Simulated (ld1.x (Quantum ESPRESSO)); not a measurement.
## Ce (Z = 58): excitation energies, all-electron against PAW

ld1.x (Quantum ESPRESSO) 7.5 input, shortened:

```
&input
   title='Ce', zed=58., rel=1, dft='PBE', iswitch=3,
   config='[Xe] 4f1 5d1 6s1.5 6p0'
 /
 &inputp
   pseudotype=3, lpaw=.true., tm=.true., lloc=-2, rcloc=1.75,
   nlcc=.false.,
   which_augfun='PSQ', rmatch_augfun_nc=.true.
 /
8
5S  1  0   2.00   0.00  2.05  2.20  0.0
6S  2  0   1.50   0.00  2.05  2.20  0.0
5P  2  1   6.00   0.00  2.40  3.10  0.0
6P  3  1   0.00   0.00  2.40  3.10  0.0
5D  3  2   1.00   0.00  3.40  3.65  0.0
5D  3  2   0.00   4.85  3.40  3.65  0.0
4F  4  3   1.00   0.00  1.20  1.65  0.0
4F  4  3   0.00  -0.20  1.20  1.65  0.0
 &test
   configts(1)='4f1 5s2 5p6 5d1 6s1.5 6p0'
 /
```

Energies are relative to the spin-unpolarised reference configuration 4f1 5s2 5p6 5d1 6s1.5 6p0; without spin polarisation the order of configurations can differ from experiment. Not all tests gave a result: test run stopped at test 5 of 7 (negative rho), 1 before it not solved. Left out of the table: 4f0 5s2 5p6 5d0 6s0 6p0 (solver errors, printed error -431 eV).

Its overlap operator is not positive definite in a basis up to 400 Ry (lowest eigenvalue p -0.11), so the file is unfit for use: the generalised eigenproblem breaks down once the basis is large enough, and its test numbers describe a broken file.

```
  valence configuration  charge  ΔE all-electron (eV)  error AE − PS (meV)
4f1 5s2 5p6 5d1 6s2 6p0       0                -2.441                 +0.5
4f1 5s2 5p6 5d1 6s1 6p0      +1                 3.629                 -0.7
4f1 5s2 5p6 5d1 6s0 6p0      +2                14.710                 -2.9
```

Levels in the configuration 4f1 5s2 5p6 5d1 6s0 6p0:

| level | all-electron (eV) | pseudo (eV) |
| --- | --- | --- |
| 4f | -18.179 | -18.132 |
| 5s | -53.372 | -53.346 |
| 5p | -35.935 | -35.915 |
| 5d | -14.855 | -14.850 |

The ghost test of this file was not conclusive.

Run time: the run behind this needed 2.6 s of wall time on one thread (processor not recorded).
